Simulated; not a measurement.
O, configuration [He] 2s2 2p4. Method: Dirac Kohn-Sham, BLYP, spin-unpolarised, spherical densities, point nucleus; open shells fill j = l - 1/2 first; computed with a radial shooting solver on a logarithmic mesh with Libxc functionals.

Radial electron density D(r) = 4 pi r^2 rho(r):

```
   r/bohr * D(r) (the largest magnitude, 8.51, reaches the edge; | marks zero)
 0.007743 |*
  0.00961 | *
  0.01183 |  *
  0.01468 |   *
  0.01808 |     *
  0.02244 |        *
  0.02763 |            *
  0.03429 |                *
  0.04222 |                      *
  0.05198 |                             *
  0.06451 |                                     *
  0.07942 |                                            *
  0.09857 |                                                   *
   0.1214 |                                                      *
   0.1506 |                                                     *
   0.1855 |                                               *
   0.2302 |                                      *
   0.2834 |                            *
   0.3489 |                      *
    0.433 |                    *
   0.5331 |                      *
   0.6617 |                           *
   0.8147 |                             *
    1.011 |                            *
    1.245 |                      *
    1.545 |              *
    1.902 |        *
    2.342 |   *
    2.907 | *
    3.579 |*
    4.442 *
```

D(r) has 2 maxima, at r = 0.129, 0.834 bohr, and minima at 0.419 bohr, inside which lie 2.20 electrons.

The run behind this took 0.06 s on one thread (processor not recorded).
